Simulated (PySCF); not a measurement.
What does the PBE0-D3(BJ)/def2-SVP structure of `[CH3][In-]([CH3])([CH3])[CH3]` ([InMe4]-) look like in three dimensions? (Charge -1.)

```xyz
17
C4H12In angstrom
In     0.0000   -0.0044    0.0032
C     -0.0004   -0.0241    2.2450
H     -1.0256    0.0686    2.6465
H      0.5906    0.8129    2.6578
H      0.4270   -0.9593    2.6482
C      2.1122    0.0111   -0.7466
H      2.1508   -0.0854   -1.8462
H      2.7046   -0.8196   -0.3230
H      2.6277    0.9510   -0.4794
C     -1.0576    1.8357   -0.7208
H     -0.9671    1.9537   -1.8153
H     -0.6444    2.7475   -0.2544
H     -2.1358    1.8028   -0.4829
C     -1.0576   -1.8262   -0.7641
H     -2.0633   -1.9242   -0.3188
H     -0.5028   -2.7516   -0.5283
H     -1.1867   -1.7890   -1.8607
```

Orientation and origin are arbitrary. Atoms count from 1 in this order. All 4 C–In bonds measure 2.241 to 2.242 Å. In1 (indium bonded to 4 C) is tetrahedral (angles from 109.3° to 109.6°).

Bonds between heavy atoms (Å): In1–C2 2.242, In1–C6 2.241, In1–C10 2.242, In1–C14 2.242.

Theory: PySCF, PBE0-D3(BJ)/def2-SVP geometry optimisation, gas phase, def2 core potentials past Kr.

Stationary, but not proved a minimum.

Hardware: one thread, Arm Neoverse V1 (aarch64), no GPU, on a shared host. Cost: 59 s wall, 0.61 GiB resident at most. These figures are those of the optimisation.
